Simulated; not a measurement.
Results of a calculation; reference values are marked as such.
Question: These are the eigenvalues of the occupied orbitals of an atom or ion with whole-number occupations (eV). Level of theory: Dirac Kohn-Sham, exchange-only B88, spin-unpolarised, spherical densities, point nucleus (a radial shooting solver on a logarithmic mesh with Libxc functionals).

| orbital | eigenvalue |
|---|---|
| 1s1/2 | -219149.2 |
| 2s1/2 | -45620.22 |
| 2p1/2 | -44174.29 |
| 2p3/2 | -29988.24 |
| 3s1/2 | -12343.43 |
| 3p1/2 | -11721.59 |
| 3p3/2 | -8258.074 |
| 3d3/2 | -7437.462 |
| 3d5/2 | -6890.275 |
| 4s1/2 | -3613.191 |
| 4p1/2 | -3322.159 |
| 4p3/2 | -2320.186 |
| 4d3/2 | -1916.785 |
| 4d5/2 | -1765.939 |
| 4f5/2 | -1238.486 |
| 4f7/2 | -1193.463 |
| 5s1/2 | -987.8004 |
| 5p1/2 | -858.3475 |
| 5p3/2 | -561.8149 |
| 5d3/2 | -388.0255 |
| 5d5/2 | -348.1636 |
| 6s1/2 | -205.1203 |
| 6p1/2 | -156.2804 |
| 5f5/2 | -140.1210 |
| 5f7/2 | -130.9935 |
| 6p3/2 | -86.9960 |
| 6d3/2 | -32.2486 |
| 6d5/2 | -26.0500 |
| 7s1/2 | -23.1681 |
| 7p1/2 | -11.3013 |
| 7p3/2 | -3.7965 |

Which element is it, and in what charge state? The configuration may be excited. Open shells, if any, fill j = l - 1/2 first.

Answer: Z = 117, tennessine, charge 0: Ts in [Rn] 5f14 6d10 7s2 7p5. The list shows which subshells hold electrons but not how many an open one holds; the 1s level, -8053.6 hartree, gives Z - s = 126.9 by -(Z - s)^2/2, which with screening and relativity narrows Z to a few neighbours, and the depths of the outer levels then fix element, charge and occupations together.

Run time: the run behind this needed 0.36 s of wall time on one thread (processor not recorded).
